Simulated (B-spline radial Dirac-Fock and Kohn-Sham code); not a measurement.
# Internal conversion coefficients of Hs at 302 keV

Z = 108 (hassium), transition energy 302 keV. Method: a Dirac-Hartree-Slater potential of the neutral atom with a Latter tail (no hole, which puts coefficients of high multipoles low close above an edge), finite nucleus with surface currents. Computed with a radial B-spline solver. Subshells that would emit electrons below 1 keV are left out.

The run's input, task.json:

```json
{"items": [{
  "Z": 108,
  "q": 0,
  "cfg": [[1, 0, 2], [2, 0, 2], [2, 1, 6], [3, 0, 2], [3, 1, 6], [3, 2, 10], [4, 0, 2], [4, 1, 6], [4, 2, 10], [4, 3, 14], [5, 0, 2], [5, 1, 6], [5, 2, 10], [5, 3, 14], [6, 0, 2], [6, 1, 6], [6, 2, 6], [7, 0, 2]],
  "A": 269,
  "rrms": 5.9666,
  "do": "conversion",
  "gamma": [302.0],
  "edges": {"K": 174087.47, "L1": 34852.36, "L2": 33946.07, "L3": 25036.12, "M1": 9268.73, "M2": 8820.56, "M3": 6679.22, "M4": 5963.47, "M5": 5579.51, "N1": 2600.99, "N2": 2382.17, "N3": 1778.35, "N4": 1432.46, "N5": 1330.66, "N6": 874.4, "N7": 844.68, "O1": 650.63, "O2": 554.22, "O3": 385.82, "O4": 243.76, "O5": 219.25, "P1": 110.65, "P2": 77.63}
}]}
```

Launch: `python xray2_run.py task.json out`

```
subshell  electron energy (keV)        E1       E3      E4        M1    M5
       K                 127.91    0.0420    0.200   0.358      3.27  18.1
      L1                 267.15   0.00637    0.375    1.88     0.680  83.5
      L2                 268.05   0.00318     2.24    13.2     0.129  29.6
      L3                 276.96   0.00134    0.379    1.96   0.00153   178
      M1                 292.73   0.00152    0.123   0.682     0.168  31.5
      M2                 293.18  0.000812    0.685    4.34    0.0361  11.0
      M3                 295.32  0.000375    0.121   0.642  0.000449  70.1
      M4                 296.04  1.70e-05  0.00378   0.139  2.05e-05  2.44
      M5                 296.42  1.67e-05  0.00387  0.0724  1.07e-05  4.25
   total                           0.0567     4.52    25.8      4.37   480
```

**Question.** For a pure E1 transition, what fraction of decays emits a photon?

**Answer.** 1/(1 + α) = 0.946 with the total α = 0.0567; the total includes the outer subshells that are not listed.
